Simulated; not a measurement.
Results of a calculation; reference values are marked as such.
Ionisation of Bk, [Rn] 5f9 7s2, to Bk+, [Rn] 5f9 7s1, under several functionals. Scalar-relativistic Kohn-Sham, spin-polarised, spherical densities, finite nucleus; open shells are filled with parallel spins first (spin-orbit coupling, left out, can overturn this in heavy ions); a radial shooting solver on a logarithmic mesh with Libxc functionals.

functional                          E(Bk) (hartree)  Exc (hartree)  IE (eV)  -e(HOMO) (eV)  <r> HOMO (bohr)  IE error (eV)
B86b exchange with PBE correlation      -32050.1515      -521.8598    6.149          1.997            1.296         -0.049
exchange-only LDA                       -32022.3238      -494.0990    5.325          0.796            1.316         -0.873
AM05                                    -32033.5354      -505.4367    6.080          2.070            1.291         -0.117
PBEsol                                  -32040.7062      -512.4976    6.124          2.051            1.294         -0.074
BP86                                    -32051.2579      -522.9518    6.308          2.147            1.295         +0.110
exchange-only PBE                       -32042.1310      -513.7725    5.539          0.827            1.320         -0.659
Wu-Cohen GGA                            -32046.3868      -518.1081    6.050          2.025            1.295         -0.148
r2SCAN                                  -32052.0579      -520.2466    5.874          1.413            1.306         -0.323
OLYP                                    -32058.3784      -530.4643    5.923          2.015            1.282         -0.274

NIST Atomic Spectra Database: 6.198 eV (measured). Closest: B86b exchange with PBE correlation. The Delta-SCF values span 0.98 eV, the total energies 36.05 hartree. The highest occupied level is 5f. Open shells are spherical and high-spin; term and fine-structure splittings are not resolved. Spin-orbit splitting is averaged out at the scalar-relativistic level.

Run times: 18 timed runs behind this took 0.32 to 0.43 s of wall time each (median 0.35 s), on one thread of Arm Neoverse V2. The hosts were shared with other jobs, which can slow a run.
